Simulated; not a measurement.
Polarisability of neutral hassium, [Rn] 5f14 6d6 7s2, at imaginary frequency. All-electron calculation, scalar-relativistic Kohn-Sham, LDA (Slater exchange, Perdew-Wang correlation), spin-unpolarised, spherical densities, finite nucleus; Fermi nuclear charge, rms radius 5.97 fm (estimated from 0.836 A^(1/3) + 0.57 fm). Program: a radial shooting solver on a logarithmic mesh with Libxc functionals. Response by self-consistent Sternheimer equations with the Hartree and adiabatic LDA kernel, the relativistic mass of each level held fixed and spin-orbit coupling left out.

w (hartree),alpha1(iw) (bohr^3)
0.00266,45.95
0.0143,45.83
0.0360,45.20
0.0697,43.32
0.118,39.50
0.186,33.68
0.280,26.68
0.413,19.72
0.605,13.69
0.892,8.936
1.35,5.452
2.12,3.051
3.59,1.503
6.94,0.5856
17.5,0.1330

Static values: alpha1 = 45.95 bohr^3 (6.810 angstrom^3; uncoupled 98.45). C6 = 578.7, triple-dipole C9 = 18070 atomic units. One-pole (London) frequency 4 C6 / (3 alpha1^2) = 0.365 hartree, against 0.198 for minus the highest occupied eigenvalue. Recommended static value: 36 bohr^3 (Schwerdtfeger and Nagle, 2023 table).

Beside tabulated values, note that spin-unpolarised runs miss the spin-polarisation part of the exchange energy of open shells.

Timing: the calculation behind this took 2.1 s of wall time on one thread (processor not recorded).
